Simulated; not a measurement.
CH₃BFI (`CB(F)I`), relaxed with RKS PBE-D4/def2-SVP from a rough embedded geometry. The force threshold is 0.03 eV/Å; the program also tests the step.

The species carries charge 0 and has multiplicity 1. I takes the def2 core potential.

Start:

```xyz
7

C    -0.006    0.164    0.732
B    -0.157   -0.043   -0.791
F    -1.190    0.645   -1.471
I     1.092   -1.394   -1.899
H     0.904   -0.464    1.120
H     0.253    1.238    0.993
H    -0.897   -0.145    1.315
```

```
step  energy (eV)  largest force (eV/Å)  largest move (Å)
   1  -12573.4371                 2.009             0.000
   2  -12573.6156                 1.365             0.108
   3  -12573.6673                 0.431             0.060
   4  -12573.6697                 0.258             0.082
   5  -12573.6773                 0.033             0.047
   6  -12573.6776                 0.018             0.005
```

End:

```xyz
7

C     0.041    0.146    0.755
B    -0.171   -0.053   -0.780
F    -1.144    0.583   -1.425
I     1.076   -1.351   -1.979
H     0.859   -0.457    1.185
H     0.244    1.221    0.955
H    -0.905   -0.090    1.289
```

It took 6.5 s on 2 threads of a server CPU on a shared host, with 0.18 GiB of host memory at the peak.
